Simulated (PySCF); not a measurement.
Compound: C5H13PSe.
SMILES: `CC[C@@H](C)[P@@H](C)=[Se]`

Computed with PySCF at B3LYP/def2-SVPD, non-relativistic, on one gas-phase PBE0-D3(BJ)/def2-SVP geometry that isn't relaxed in the solvent. The solvent is an IEF-PCM continuum (van der Waals radii × 1.2), and excitations are vertical TDDFT with non-equilibrium linear response and a frozen core. The model holds no explicit solvent molecules, cavitation or dispersion. Spin–orbit coupling is left out although an atom past zinc is present.

Gas-phase singlets (H = HOMO, L = LUMO):

```
state  E (eV)  λ (nm)      f  leading configuration
   S1   4.729     262  0.002                H→L 72%
   S2   4.836     256  0.022              H-1→L 47%
   S3   4.987     249  0.042              H→L+1 59%
   S4   5.041     246  0.044              H-1→L 39%
   S5   5.458     227  0.004            H-1→L+2 76%
```

Q: How does the list change in chloroform (ε = 4.711)?

A: 
```csv
state,E (eV),λ (nm),f,leading configuration,change by rank (eV)
S1,4.927,252,0.027,H→L 99%,+0.198
S2,4.975,249,0.035,H-1→L 96%,+0.139
S3,5.287,235,0.052,H→L+1 92%,+0.300
S4,5.376,231,0.076,H-1→L+1 89%,+0.335
S5,5.853,212,0.007,H-1→L+2 71%,+0.395
```

Q: The ground-state energy changes by -0.250 eV from gas to chloroform. By how much does the total energy of gas-phase S5 change?

A: E(S5) = E(S0) + excitation energy, so it changes by -0.250 + 0.395 = +0.145 eV: it isn't lowered at all, while the ground state is. This is the vertical state, with the slow part of the continuum still set for S0.

Q: How do the frontier levels move from gas to chloroform?

A: 
```csv
orbital,gas (eV),solvent (eV),change (eV)
LUMO+2,0.45,0.68,+0.23
LUMO+1,0.08,0.15,+0.07
LUMO,-0.12,-0.04,+0.08
HOMO,-5.80,-6.02,-0.22
HOMO-1,-5.82,-6.06,-0.24
HOMO-2,-8.87,-8.77,+0.10
HOMO-3,-9.28,-9.09,+0.19
```

The HOMO–LUMO gap goes from 5.67 to 5.98 eV. Rows go by rank; for LUMO and LUMO+1 the atom shares or the degeneracy differ between the runs, so the row needn't follow one orbital.

The run took 76 s on one thread of an Arm Neoverse V2, on a shared host, and the process peaked at 1.3 GiB of memory. This is the whole response run at B3LYP/def2-SVPD in chloroform, SCF included.

The values belong to the conformer `[CH3:1][CH2:2][C@@H:3]([CH3:4])[P@@H:5]([CH3:6])=[Se:7]`: C1–C2–C3–C4 178°, C2–C3–P5–C6 179°.
